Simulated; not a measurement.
Results of a calculation; reference values are marked as such.
Species: Th LXXXIII. Configuration: [He] 2s2 2p4.

Code: a radial shooting solver on a logarithmic mesh with Libxc functionals. Model: Dirac Kohn-Sham, relativistic LDA (MacDonald-Vosko exchange, VWN5 correlation), spin-unpolarised, spherical densities, finite nucleus; open shells fill j = l - 1/2 first; Fermi nuclear charge, rms radius 5.7848 fm.

Energy parts (Ry):
part                       energy
total                 -30833.2607
kinetic                39999.2897
electron-nucleus      -72117.6538
Hartree                 1470.6124
exchange-correlation    -185.5090

Orbitals (lengths in bohr, moments of r in powers of bohr):
orbital	occ.	eigenvalue (Ry)	<r>
1s1/2	2	-8690.484	0.01416
2s1/2	2	-2112.541	0.05746
2p1/2	2	-2077.259	0.04647
2p3/2	2	-1814.597	0.05583

The highest occupied level is 2p3/2 at -24689 eV. The electron density at the nucleus is 4.926e+06 e/bohr^3. Summed over all electrons, <r^2> = 0.02149 bohr^2, which gives a Langevin (diamagnetic) susceptibility term of -0.017 x 10^-6 cm^3/mol.

Cost: the run behind this took 0.03 s of wall time on one thread (processor not recorded).
